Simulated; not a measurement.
`O[SiH2]PS` + `C[SeH]` → `C[Se][SiH2]O` + `PS`  (cleavage of the Si–P bond)

Computed with an electronic-structure code on PBE0-D4/def2-TZVP structures; ΔE is electronic, products minus reactants. CCSD(T)/CBS is the MP2 limit (def2-TZVPP, def2-QZVPP) plus CCSD(T) − MP2 in def2-TZVPP, frozen cores. This one scheme is used for every species. DFT in def2-TZVPP. For Se outer-core shells are correlated without core-valence functions, which leaves a few kJ/mol of doubt a bond. Scalar relativity is left out up to krypton. Each species was taken in one conformer, which may not be the lowest.

`O[SiH2]PS`:

Z-matrix (Å, degrees):
```
Si
P 1 2.257
O 1 1.645 2 113.9
H 1 1.483 2 109.4 3 -118.7
H 1 1.488 2 104.9 3 122.2
S 2 2.132 1 94.8 3 -39.9
H 2 1.420 1 95.9 3 57.1
H 3 0.960 1 116.0 2 59.1
H 6 1.342 2 95.5 1 -127.5
```

`C[SeH]`:

```xyz
6

C     0.015   -0.225   -0.497
Se    0.145   -0.225    1.447
H    -0.985    0.061   -0.814
H     0.212   -1.249   -0.810
H     0.763    0.434   -0.931
H    -0.151    1.204    1.604
```

`C[Se][SiH2]O`:

```xyz
10

C     0.834    1.016    1.220
Se   -1.083    0.943    0.826
Si   -0.979   -0.757   -0.646
O    -0.063   -0.331   -1.950
H     1.389    1.221    0.308
H     1.162    0.081    1.671
H     0.975    1.831    1.927
H    -2.387   -1.034   -1.024
H    -0.362   -1.963   -0.026
H     0.515   -1.006   -2.306
```

`PS`:

Cartesian coordinates in Å:
```
P 0.165 -0.599 -0.507
S -0.082 0.839 1.026
H 0.373 0.308 -1.578
H -1.209 -0.771 -0.819
H 0.753 0.224 1.878
```

```csv
level,ΔE (kJ/mol)
PBE0-D4,-36.8
MP2/def2-QZVPP,-44.8
```

Task: What does CCSD(T)/CBS give? (Best estimate.)

Result: The calculation gave: -42.0 kJ/mol. The listed levels differ from it by 5.2, -2.8 kJ/mol.

Largest T1 diagnostic among the species: 0.013.

In def2-TZVPP, CCSD(T) changes the Hartree–Fock value by +8.4 kJ/mol (the triples alone add +1.6 kJ/mol) and MP2 changes it by +4.8 kJ/mol.

CCSD(T)/CBS has its own doubt, a few kJ/mol and more with outer-core shells, so smaller differences from it don't rank the levels.

Wall times of runs on species here (5 to 10 atoms): PBE0-D4/def2-TZVPP single point (4 runs), 1.1 to 3.6 s each on 2 to 4 threads; MP2/def2-QZVPP single point (3 runs), 9.5 to 21 s each on 2 to 4 threads; PBE0-D4/def2-TZVP relaxation (4 runs), 6 to 55 s each on 2 to 4 threads; CCSD(T)/def2-TZVPP single point (4 runs), 4.2 s to 2 min each on 2 to 4 threads; PBE0-D4/def2-TZVP vibrational analysis (3 runs), 20 s to 2.3 min each on 2 threads; CCSD(T)/def2-QZVPP single point, 47 s on 2 threads. They ran on various Arm Neoverse and Intel Xeon processors (where recorded). Some hosts were shared, and the program was a development build.
